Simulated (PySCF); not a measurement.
H4AlClO (SMILES O.[AlH2][Cl]), singlet, geometry from GFN2-xTB (such geometries of metal compounds can be far from the true shape). Base run: PBE0/def2-SVP, polarisability (PySCF).

The PySCF input:
```python
from pyscf import gto, scf, dft
from pyscf.prop import polarizability

mol = gto.M(
    atom='''
Al    0.81485067   -0.13016416    0.08285392
H     1.40248953   -0.75450215    1.37717782
H     1.83045936    0.46105603   -0.93208541
Cl   -0.95935202   -0.85593118   -0.62442517
O     0.26767205    1.55717506    0.86204009
H    -0.60344978    1.96362301    0.93883869
H     0.94505014    2.11538676    1.25787509
''',
    basis='def2-svp',
    verbose=4,
)

mf = dft.RKS(mol)
mf.xc = 'pbe0'
mf.kernel()
alpha = mf.Polarizability().polarizability()[2, 2]
print('alpha_zz =', alpha)
```

Variants of this job, named by their change:

```
change                                         alpha_zz (bohr³)  basis functions  core-seconds (rough)
---------------------------------------------  ----------------  ---------------  --------------------
base                                                      33.77               70                     9
finite field (a.u.) = 0.05; conv_tol = 1e-11              34.34               70                    10
functional = pbe                                          35.33               70                    10
basis = STO-3G                                            11.58               27                     4
basis = aug-cc-pVDZ                                       47.70              113                    20
basis = 6-31G                                             30.05               43                     6
finite field (a.u.) = 0.005; conv_tol = 1e-11             33.78               70                    10
basis = cc-pVDZ                                           35.20               70                    10
finite field (a.u.) = 2e-4; conv_tol = 1e-6               31.96               70                     6
finite field (a.u.) = 0.02; conv_tol = 1e-11              33.86               70                    10
basis = def2-TZVP                                         41.74              129                    30
finite field (a.u.) = 0.001; conv_tol = 1e-11             33.77               70                     9
```

Finite-field rows take the second difference of the energy in a field along z; a small field with loose convergence shows SCF noise divided by the square of the field, and a large one adds hyperpolarisability.
